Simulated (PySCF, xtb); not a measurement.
CH6Cl2Si2, SMILES C([SiH2]Cl)[SiH2]Cl. The values are those of a single conformer.

Harmonic wavenumbers (cm⁻¹) from GFN2-xTB in xtb 6.7.1 at its own minimum, in rising order: 32, 54, 111, 132, 217, 445, 458, 489, 506, 568, 576, 643, 700, 707, 737, 779, 786, 817, 1020, 1144, 1444, 2252, 2262, 2282, 2295, 2964, 2982.

Problem. What does PBE-D3(BJ)/def2-SVP run with PySCF 2.14.0 give at its own minimum? (The exact figures need the calculation; the answer reports its results.)

Solution. 43, 59, 105, 146, 255, 457, 506, 512, 543, 631, 650, 681, 744, 771, 832, 842, 915, 921, 981, 1032, 1323, 2177, 2181, 2188, 2204, 2988, 3059. Paired by order, the mean absolute difference is 59 cm⁻¹ and the zero-point energies are 39.2 and 39.7 kcal/mol.
